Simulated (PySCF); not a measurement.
Geometries of 3 isomers of C3H6B2, from PBE0-D3(BJ)/def2-SVP geometry optimisation, gas phase in PySCF. One conformer each, no zero-point energy, no frequencies.

**Question.** Which is lowest in electronic energy at this level?
A.
```xyz
11
angstrom
B      2.604    0.502    0.240
B      1.077    0.132   -0.283
C     -0.235    0.056    0.538
C     -1.583    0.366   -0.132
C     -1.372   -0.878    0.096
H      3.035    1.637    0.231
H      3.388   -0.352    0.601
H      0.976   -0.111   -1.476
H     -0.189    0.263    1.619
H     -2.190    1.191   -0.491
H     -1.663   -1.924    0.085
```
B.
```xyz
11
angstrom
B     -1.737   -0.121    0.859
C     -0.997    0.432   -0.396
B      0.125   -0.597   -0.742
C      1.593   -0.309   -0.472
C      2.768   -0.072   -0.245
H     -1.745    0.487    1.904
H     -2.308   -1.187    0.805
H     -1.741    0.322   -1.210
H     -0.646    1.466   -0.287
H     -0.169   -1.673   -1.208
H      3.804    0.136   -0.046
```
C.
```xyz
11
angstrom
B     -1.360   -0.152    0.189
C     -0.027    0.032   -0.611
B      0.338    1.549   -0.476
C      1.027   -0.939   -0.402
C      1.910   -1.749   -0.222
H     -2.324    0.505   -0.123
H     -1.425   -0.929    1.109
H     -0.426    0.022   -1.655
H      1.389    1.893    0.006
H     -0.455    2.376   -0.857
H      2.692   -2.467   -0.061
```

**Answer.** B. That is `BCBC#C`, 19.2 kcal/mol below the next.

| SMILES | atoms numbered as above | E (Eh) | relative (kcal/mol) | relative (kJ/mol) | dipole (D) |
| --- | --- | --- | --- | --- | --- |
| BCBC#C | [BH2:1][CH2:2][BH:3][C:4]#[CH:5] | -167.19687 | 0.0 | 0.0 | 0.97 |
| BC(B)C#C | [BH2:1][CH:2]([BH2:3])[C:4]#[CH:5] | -167.16621 | 19.2 | 80.5 | 0.67 |
| BBC1C=C1 | [BH2:1][BH:2][CH:3]1[CH:4]=[CH:5]1 | -167.13673 | 37.7 | 157.9 | 1.63 |

As drawn, the lowest has a C≡C bond, which the highest lacks; the highest has a three-membered ring and a C=C bond outside aromatic rings, which the lowest lacks.

Time and hardware: 3 timed runs behind this (PBE0-D3(BJ)/def2-SVP geometry optimisation; inputs of 11 atoms) needed 18 to 35 s of wall time each, on one thread of Arm Neoverse V2 (where recorded). Some hosts were shared with other jobs.
